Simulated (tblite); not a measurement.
Species: CH11N3Si3.
Numbering: `[CH3:1][SiH:2]1[NH:3][SiH2:4][NH:5][SiH2:6][NH:7]1` (hydrogens: H8, H9, H10 on C1; H11 on Si2; H12 on N3; H13, H14 on Si4; H15 on N5; H16, H17 on Si6; H18 on N7)

Computed with GFN2-xTB (tblite), gas phase: Langevin dynamics at 400 K from the optimised GFN2-xTB geometry, time step 0.5 fs, friction 0.01 fs⁻¹, 2000 steps. The instantaneous temperature is 2·E(kin)/(3Nk) with all 3N coordinates.

| t (fs) | T (K) | E(pot) above start (eV) | C1–Si2 (Å) | Si2–N3 (Å) | N3–Si4 (Å) | Si4–N5 (Å) | N5–Si6 (Å) | C1–H8 (Å) |
| --- | --- | --- | --- | --- | --- | --- | --- | --- |
| 0 | 339 | 0.000 | 1.893 | 1.728 | 1.724 | 1.726 | 1.726 | 1.085 |
| 50 | 325 | 0.495 | 1.904 | 1.750 | 1.759 | 1.739 | 1.729 | 1.074 |
| 100 | 382 | 0.389 | 1.892 | 1.744 | 1.698 | 1.738 | 1.758 | 1.128 |
| 150 | 333 | 0.721 | 1.889 | 1.704 | 1.732 | 1.686 | 1.812 | 1.090 |
| 200 | 276 | 0.796 | 1.895 | 1.769 | 1.724 | 1.766 | 1.695 | 1.071 |
| 250 | 423 | 0.802 | 1.951 | 1.805 | 1.750 | 1.718 | 1.741 | 1.067 |
| 300 | 378 | 0.798 | 1.914 | 1.750 | 1.770 | 1.748 | 1.712 | 1.076 |
| 350 | 338 | 0.755 | 1.962 | 1.768 | 1.678 | 1.766 | 1.735 | 1.112 |
| 400 | 333 | 0.737 | 2.050 | 1.752 | 1.758 | 1.691 | 1.733 | 1.087 |
| 450 | 419 | 0.650 | 2.006 | 1.687 | 1.702 | 1.757 | 1.675 | 1.140 |
| 500 | 454 | 0.703 | 1.951 | 1.733 | 1.739 | 1.690 | 1.779 | 1.076 |
| 550 | 300 | 0.737 | 1.922 | 1.761 | 1.763 | 1.750 | 1.735 | 1.077 |
| 600 | 335 | 0.719 | 1.881 | 1.784 | 1.726 | 1.769 | 1.754 | 1.117 |
| 650 | 230 | 0.915 | 1.923 | 1.768 | 1.768 | 1.742 | 1.806 | 1.101 |
| 700 | 366 | 0.713 | 1.920 | 1.781 | 1.773 | 1.751 | 1.760 | 1.100 |
| 750 | 424 | 0.873 | 1.942 | 1.786 | 1.772 | 1.684 | 1.746 | 1.056 |
| 800 | 346 | 0.808 | 1.984 | 1.694 | 1.747 | 1.740 | 1.697 | 1.124 |
| 850 | 250 | 0.768 | 1.977 | 1.697 | 1.702 | 1.715 | 1.759 | 1.037 |
| 900 | 234 | 0.885 | 1.942 | 1.756 | 1.689 | 1.726 | 1.765 | 1.123 |
| 950 | 347 | 0.595 | 1.869 | 1.724 | 1.770 | 1.762 | 1.728 | 1.089 |
| 1000 | 372 | 0.741 | 1.832 | 1.765 | 1.776 | 1.735 | 1.757 | 1.078 |

**Question.** From 500 fs on, how do temperature and potential energy compare with equipartition?

**Answer.** The mean temperature of these 11 frames is 333 K against the target 400 K, and the mean potential energy 0.77 eV against 48 × kT/2 = 0.83 eV for 48 classical harmonic modes. For 18 atoms in a canonical ensemble the temperature itself scatters by T·√(2/(3N)) = 77 K; here its standard deviation is 70 K. The whole run lasts only 10 friction times of 100 fs, so these averages carry a wide statistical error.

**Question.** What are the kinetic and total energies of the listed frame with the highest potential energy?

**Answer.** The one at 650 fs, 0.915 eV above the start. Its kinetic energy is 3NkT/2 = 0.534 eV at 230 K, so the sum is 1.45 eV; over the listed frames the sum runs from 0.79 to 1.86 eV, since the thermostat adds and removes energy.

**Question.** How much do the listed bonds fluctuate from 500 fs on?

**Answer.** 
| bond | at the start (Å) | mean (Å) | standard deviation (Å) |
| --- | --- | --- | --- |
| C1–Si2 | 1.893 | 1.922 | 0.044 |
| Si2–N3 | 1.728 | 1.750 | 0.032 |
| N3–Si4 | 1.724 | 1.748 | 0.029 |
| Si4–N5 | 1.726 | 1.733 | 0.026 |
| N5–Si6 | 1.726 | 1.753 | 0.027 |
| C1–H8 | 1.085 | 1.089 | 0.026 |

The motion is classical and holds no zero-point motion.

The cost below is that of the whole dynamics run. The run took 49 s of wall time on Intel Xeon at 2.70 GHz, one thread, no GPU (shared host), and the process peaked at 0.18 GiB of memory.
